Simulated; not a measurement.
Pulling on the Sn1–H2 bond in FHSn (SMILES [F][SnH]) (multiplicity 1 held, fragments rigid). Energies count from the point at 1.793 Å.
Geometry at that point (charge 0, multiplicity 1):
```xyz
3

Sn    -0.0910    -0.1737     0.2189
H     -1.0351    -1.0891    -1.0004
F      0.6204     1.0860    -1.1050
```

Restricted levels (R-, RO-) in cc, def2 and unpolarised 6-31G sets keep to the state of the molecule at rest. U- levels take the lowest unrestricted solution at each point, which mixes spins at long bonds. Levels need not reach the same state.

Frozen-core correlation. Filled d and f shells under p-block atoms count as core.

Programs: an electronic-structure code (Gaussian basis) for Hartree–Fock, density functionals and correlated methods. Values without a source in brackets are computed. In def2 rows elements past Kr take small-core potentials, without spin–orbit coupling.

Problem. One of these levels gives 2.705 eV for the energy at R = 5.739 Å. Which?
(A) R-CCSD/def2-SVP
(B) R-CCSDT/def2-SVP
(C) U-HF/def2-SVP
(D) R-MP2/def2-SVP

Solution. B, R-CCSDT/def2-SVP. The others give 1.964 (U-HF/def2-SVP), 3.650 (R-MP2/def2-SVP), 2.988 (R-CCSD/def2-SVP). At this long bond restricted CCSD, like restricted MP2, ends too high, which is a failure of the method on a closed-shell reference and not the bond's true energy.

Doubts at one or more of the structures used: a spin-contaminated determinant (U-HF/def2-SVP); a restricted determinant that unrestricted orbitals would lower (R-MP2/def2-SVP, R-CCSD/def2-SVP, R-CCSDT/def2-SVP); other coupled-cluster roots lie near (R-CCSD/def2-SVP, R-CCSDT/def2-SVP); T1 above 0.05 (R-CCSD/def2-SVP, R-CCSDT/def2-SVP).

The program is a quantum-chemistry and plane-wave code.
